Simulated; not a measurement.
Problem. These are the eigenvalues of the occupied orbitals of an atom or ion with whole-number occupations (hartree). Calculated with a radial shooting solver on a logarithmic mesh with Libxc functionals: Dirac Kohn-Sham, relativistic LDA (MacDonald-Vosko exchange, VWN5 correlation), spin-unpolarised, spherical densities, finite nucleus; Fermi nuclear charge, rms radius of each element as measured or else 0.836 A^(1/3) + 0.57 fm.

| orbital | eigenvalue |
|---|---|
| 1s1/2 | -4263.501 |
| 2s1/2 | -834.6267 |
| 2p1/2 | -807.7151 |
| 2p3/2 | -669.1782 |
| 3s1/2 | -244.4870 |
| 3p1/2 | -232.0750 |
| 3p3/2 | -199.9255 |
| 3d3/2 | -180.0045 |
| 3d5/2 | -173.4184 |
| 4s1/2 | -93.42109 |
| 4p1/2 | -87.77408 |
| 4p3/2 | -78.79426 |
| 4d3/2 | -69.72853 |
| 4d5/2 | -67.99604 |
| 4f5/2 | -56.25317 |
| 4f7/2 | -55.76441 |

Which element is it, and in what charge state? The configuration may be excited. Open shells, if any, fill j = l - 1/2 first.

Solution. Z = 92, uranium, charge +36: U36+ in [Kr] 4d10 4f10. The list shows which subshells hold electrons but not how many an open one holds; the 1s level, -4263.5 hartree, gives Z - s = 92.3 by -(Z - s)^2/2, which with screening and relativity narrows Z to a few neighbours, and the depths of the outer levels then fix element, charge and occupations together.

Time and hardware: the calculation behind this needed 0.13 s of wall time on one thread (processor not recorded).
